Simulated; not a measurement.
Stretching the C4–H5 bond in CH8BN (SMILES BC.N) (multiplicity 1 held, fragments rigid). Energies count from the point at 1.094 Å.
Geometry at that point (charge 0, multiplicity 1):
```xyz
11

B      0.472     0.472     0.269
H      0.887     0.391     1.406
H      1.205     1.126    -0.442
C     -1.089     0.844     0.149
H     -1.263     1.857     0.522
H     -1.742     0.187     0.738
H     -1.463     0.832    -0.883
N      0.644    -1.081    -0.319
H      0.084    -1.736     0.219
H      1.614    -1.379    -0.272
H      0.343    -1.136    -1.289
```

Restricted levels (R-, RO-) in cc, def2 and unpolarised 6-31G sets keep to the state of the molecule at rest. U- levels take the lowest unrestricted solution at each point, which mixes spins at long bonds. Active spaces are followed from a long bond inwards. Levels need not reach the same state.

Frozen-core correlation.

Run with an electronic-structure code. Each number belongs to the level named beside it.

Energies in eV.

```csv
R (Å),R-MP2/cc-pVDZ,R-SCS-MP2/cc-pVDZ,U-CCSD/cc-pVDZ,"FIC-MRCISD+Q on CASSCF(2,2)/cc-pVDZ"
0.875,1.43,1.44,1.44,1.45
0.984,0.31,0.32,0.32,0.32
1.094,0.00,0.00,0.00,0.00
1.203,0.13,0.13,0.12,0.12
1.312,0.50,0.49,0.47,0.46
1.476,1.24,1.22,1.18,1.16
1.640,2.04,2.00,1.93,1.88
1.914,3.28,3.20,3.07,2.93
2.187,4.30,4.19,3.92,3.70
2.515,5.23,5.08,4.46,4.25
2.953,6.03,5.83,4.68,4.59
3.499,6.48,6.18,4.73,4.71
```

Doubts at one or more of the structures used: a restricted determinant that unrestricted orbitals would lower (R-MP2/cc-pVDZ, R-SCS-MP2/cc-pVDZ); a spin-contaminated determinant (U-CCSD/cc-pVDZ); T1 above 0.05 (U-CCSD/cc-pVDZ); the program's own flag: other amplitudes (U-CCSD/cc-pVDZ).
